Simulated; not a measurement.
Stretching the Pb1–H2 bond in H3NPb (SMILES [NH2][PbH]) (multiplicity 1 held, fragments rigid). Energies count from the point at 1.865 Å.
Geometry at that point (charge 0, multiplicity 1):
```xyz
5

Pb    -0.05695     0.13457     0.16633
H     -0.74542     1.24452    -1.16451
N      0.56444    -1.27985    -1.29975
H      0.42876    -1.17436    -2.29403
H      1.03518    -2.14589    -1.08221
```

Restricted levels (R-, RO-) in cc, def2 and unpolarised 6-31G sets keep to the state of the molecule at rest. Unrestricted levels (U-) break spin symmetry where that is lower. Active spaces are followed from a long bond inwards. Curves can end on different states.

Correlated levels freeze the cores. Filled d and f shells under p-block atoms count as core.

Codes used: the program.  In def2 rows elements past Kr take small-core potentials, without spin–orbit coupling.

| level | energy at R = 5.967 Å (kJ/mol) |
|---|---|
| U-HF/def2-SVP | 165.4 |
| R-MP2/def2-SVP | [?] |
| R-CCSD/def2-SVP | 261.0 |
| R-CCSDT/def2-SVP | 239.1 |
| R-CCSDT(Q)/def2-SVP | 238.4 |
| CASSCF(2,2)/def2-SVP | [?] |
| FIC-NEVPT4(SD) on CASSCF(2,2)/def2-SVP | 236.1 |
| FIC-MRCISD on CASSCF(2,2)/def2-SVP | 236.5 |
| FIC-MRCISD+Q on CASSCF(2,2)/def2-SVP | 238.5 |

At this distance R-CCSD ends too high (261.0 kJ/mol, against 236.1 to 238.5 from the three FIC multireference levels), which is a failure of the method on a closed-shell reference and not the bond's true energy.

Q: What belongs in the gaps?

A: 
- R-MP2/def2-SVP, energy at R = 5.967 Å (kJ/mol): 339.5
- CASSCF(2,2)/def2-SVP, energy at R = 5.967 Å (kJ/mol): 218.0

Doubts at one or more of the structures used: a spin-contaminated determinant (U-HF/def2-SVP); a restricted determinant that unrestricted orbitals would lower (R-MP2/def2-SVP, R-CCSD/def2-SVP, R-CCSDT/def2-SVP, R-CCSDT(Q)/def2-SVP); other coupled-cluster roots lie near (R-CCSD/def2-SVP, R-CCSDT/def2-SVP, R-CCSDT(Q)/def2-SVP); T1 above 0.05 (R-CCSD/def2-SVP, R-CCSDT/def2-SVP, R-CCSDT(Q)/def2-SVP).
